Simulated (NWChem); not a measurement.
**NWChem input wanted**

CH7BO2Zn has 12 atoms, charge 0, and is taken as a singlet. The two molecules were placed rigidly side by side, at 1 times their contact distance; the pair isn't optimised.

```xyz
12

B    -1.1056    0.4094   -0.9065
Zn    0.4211   -0.0265    0.3684
O     1.7654   -0.2898    1.5100
H    -1.6639   -0.4372   -1.5430
H    -1.4985    1.5292   -1.0648
H     2.0814   -1.1851    1.6360
C     0.3744   -0.3947    4.7447
O    -0.5559    0.6241    4.4582
H     0.5549   -0.3697    5.8197
H     1.3335   -0.2408    4.2348
H    -0.0043   -1.3915    4.4861
H    -0.7290    0.6223    3.5149
```

Settings wanted:

```yaml
task: energy
method: HF
basis_set: 6-31G*
reference: RHF
relativity: none
SCF_convergence_threshold: 1e-08
iteration_cap: 80
symmetry: none
module: scf
d_and_f_functions: spherical
```

Q: Give an NWChem 7.3.0 job that does this.

A: This one ran through:

mol.nw:
```
START mol
memory 2200 mb

GEOMETRY units angstrom noautosym nocenter noautoz
  B    -1.105580    0.409400   -0.906520
  Zn    0.421120   -0.026500    0.368380
  O     1.765420   -0.289800    1.509980
  H    -1.663880   -0.437200   -1.543020
  H    -1.498480    1.529200   -1.064820
  H     2.081420   -1.185100    1.635980
  C     0.374350   -0.394750    4.744670
  O    -0.555920    0.624070    4.458200
  H     0.554930   -0.369740    5.819740
  H     1.333490   -0.240770    4.234780
  H    -0.004260   -1.391490    4.486130
  H    -0.728980    0.622330    3.514860
END

BASIS "ao basis" spherical bse
  B library 6-31G*
  Zn library 6-31G*
  O library 6-31G*
  H library 6-31G*
  C library 6-31G*
END

SCF
  thresh 1e-08
  maxiter 80
  noprint "final vectors analysis"
END

TASK scf energy
```

```bash
$ nwchem mol.nw > mol.out
```

Calculated total energy: -1993.77997 Eh.

Timing: the NWChem run behind this (12 atoms in its input) took 52 s (wall time) on one thread of Intel Xeon Platinum 8175M (Skylake/Cascade Lake). The host was shared with other jobs.
